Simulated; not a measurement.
Values are calculated unless marked as measured or tabulated.
Rn2+, configuration [Xe] 4f14 5d10 6s1.5 6p4.5 (fractional occupations, a model configuration). Code: a radial shooting solver on a logarithmic mesh with Libxc functionals. Model: scalar-relativistic Kohn-Sham, LDA (Slater exchange, Perdew-Wang correlation), spin-polarised, spherical densities, point nucleus; open shells are filled with parallel spins first (spin-orbit coupling, left out, can overturn this in heavy ions). Some entries of the table are withheld. Estimate them.

orbital  occ.  eigenvalue (hartree)  r(max) (bohr)  <r> (bohr)
1s up       1             -3623.427       0.009123     0.01504
1s down     1             -3623.424       0.009123     0.01504
2s up       1             -660.4872        0.05342     0.06325
2s down     1             -660.4859        0.05342     0.06325
2p up       3             -560.1613        0.04491     0.05801
2p down     3             -560.1597        0.04491     0.05801
3s up       1             -162.5537         0.1508      0.1632
3s down     1             -162.5522         0.1508      0.1632
3p up       3             -134.2017         0.1520      0.1660
3p down     3             -134.2001         0.1520      0.1660
3d up       5             -107.0572         0.1239      0.1506
3d down     5             -107.0557         0.1239      0.1506
4s up       1             -39.30937         0.3375      0.3568
4s down     1             -39.30703         0.3375      0.3568
4p up       3             -30.02853         0.3578      0.3819
4p down     3             -30.02598         0.3578      0.3819
4d up       5             -19.84914         0.3623      0.3990
4d down     5             -19.84634         0.3623      0.3990
4f up       7              -8.74609         0.3203      0.4072
4f down     7              -8.74311         0.3203      0.4071
5s up       1              -8.18554         0.7187      0.7679
5s down     1              -8.17935         0.7188      0.7677
5p up       3              -5.46538            (1)      0.8701
5p down     3              -5.45784            (2)      0.8694
5d up       5              -2.46844         0.9351       1.074
5d down     5              -2.45393         0.9341       1.070
6s up       1                   (3)          1.624       1.797
6s down   0.5                   (4)          1.617       1.795
6p up       3              -0.95956          1.969       2.222
6p down   1.5              -0.91580          1.970       2.240

Answer. 
(1) 5p up r(max) (bohr): 0.8000
(2) 5p down r(max) (bohr): 0.8000
(3) 6s up eigenvalue (hartree): -1.54033
(4) 6s down eigenvalue (hartree): -1.49680

Timing: the calculation behind this needed 0.32 s on one thread (processor not recorded).
